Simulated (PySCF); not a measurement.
XPS shifts beside NMR shieldings

C3F3OP.
Bonds: O1–C2 (double), C2–P3 (double), P3–C4, C4–F5, C4–C6 (double), C6–F7, C6–F8.

Binding energies: delta-SCF UKS SCAN, pcX-2 on the ionised atom, pcseg-1 elsewhere, spin-free X2C in PySCF 2.14.0. Shieldings: GIAO PBE0/pcSseg-1, non-relativistic, same geometry.

```csv
atom,isotropic shielding (ppm)
C2,-34.1
C4,62.8
C6,18.6
```

Task: What are the C 1s binding energies of these atoms?

Result: 
```csv
atom,environment,C 1s (eV),isotropic shielding (ppm)
C4,vinylic C–F carbon,293.70,62.8
C2,central carbon of cumulated double bonds,294.22,-34.1
C6,=CF2 carbon,295.35,18.6
```

Task: Among the listed atoms, is the one with the highest binding energy also the least shielded?

Result: No. The highest binding energy is at C6 (295.35 eV, shielding 18.6 ppm), the lowest shielding at C2 (-34.1 ppm, 294.22 eV).

By binding energy: C4 < C2 < C6. By shielding: C2 < C6 < C4.

Spin contamination (⟨S²⟩ against 0.75 for a pure doublet) is marked for C 1s of C2 (0.91), which makes this value less certain. Geometry: GFN2-xTB, one conformer, isolated molecule.

Shape of the structure used: `[O:1]=[C:2]=[P:3][C:4]([F:5])=[C:6]([F:7])[F:8]`: C2–P3–C4–F5 0°.

Cost: of two timed runs behind this (inputs of 8 atoms), the shorter needed 44 s of wall time and the longer 2.9 min, on one thread (processor not recorded). Among them: PBE0/pcSseg-1 NMR shielding, 44 s.
